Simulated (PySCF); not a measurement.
HSi, SMILES [SiH] (connectivity only; charge and spin as stated), charge +1, multiplicity 1. Heavy atoms are numbered as in [SiH:1]. Hydrogens are named by the atom that carries them.

The structure is a stationary point at PBE-D3(BJ)/def2-TZVPD.

All values below come from CAM-B3LYP/def2-TZVPD run with PySCF.

ESP charges are fitted to the potential on shells at 1.4 to 2.0 van der Waals radii. Atomic charges (e), one atom of each kind:

| atom | IAO | ESP fit | meta-Löwdin |
|---|---|---|---|
| Si1 (SiH) | 1.05 | 0.97 | 1.02 |
| H on Si1 | -0.05 | 0.03 | -0.02 |
